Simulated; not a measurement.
Reactions of C2H6FNOSi (`C=NC(F)O[SiH3]`).

Program: an electronic-structure code. Geometries: PBE0-D4/def2-TZVP. ΔE: electronic, gas phase. CCSD(T)/CBS adds triple-zeta CCSD(T) − MP2 to the extrapolated MP2 energy (def2 sets, frozen cores). This one scheme is used for every species, atoms too. Open shells (•) are unrestricted, without spin–orbit coupling. Spin–orbit coupling would lower the free atoms: a little for C, F, O, Si. Elements past krypton have def2 core potentials. For Sn outer-core shells are correlated without core-valence functions, so the limit isn't a true one: a few kJ/mol of doubt a bond, and 10 to 20 or more in all where bonds break to atoms. One conformer a species, not always the lowest.

Question: Order these by ΔE at CCSD(T)/CBS, lowest first. (Best estimate.)
A. `C=NC(F)O[SiH3]` → 2 C• + F• + 6 H• + N• + O• + Si•
B. `C=NC(F)O[SiH3]` + `C[NH][SnH2][SiH3]` → `[SiH3][NH][SnH2][SiH3]` + `C=NC(F)OC`
C. `C=NC(F)O[SiH3]` → `COC(=N)[SiH2]F`
D. `C=NC(F)O[SiH3]` + `CC#CCC` → `CC#CC[SiH3]` + `C=NC(F)OC`
E. `C=NC(F)O[SiH3]` + H₂ → `C=NCF` + `O[SiH3]`
F. `C=NC(F)O[SiH3]` + H₂ → `FCO[SiH3]` + `C=N`
G. `C=NC(F)O[SiH3]` + `CBCl` → `[SiH3]BCl` + `C=NC(F)OC`
H. `C=NC(F)O[SiH3]` → `FC1OCN1[SiH3]`

Answer: C (-110.9 kJ/mol), E (-60.8 kJ/mol), F (-33.7 kJ/mol), B (+32.2 kJ/mol), H (+85.0 kJ/mol), D (+140.1 kJ/mol), G (+210.9 kJ/mol), A (+4524.0 kJ/mol).

Largest T1 diagnostic: 0.014, for `COC(=N)[SiH2]F`.

Wall-clock times of runs on species here (2 to 13 atoms): PBE0-D4/def2-TZVP relaxation (15 runs), 0.15 s to 4.9 min each; PBE0-D4/def2-TZVP vibrational analysis (9 runs), 0.15 s to 3.1 min each. They ran on 2 to 4 threads of various AMD EPYC, Arm Neoverse and Intel Xeon processors (where recorded). Some hosts were shared with other jobs. The program was a development build.
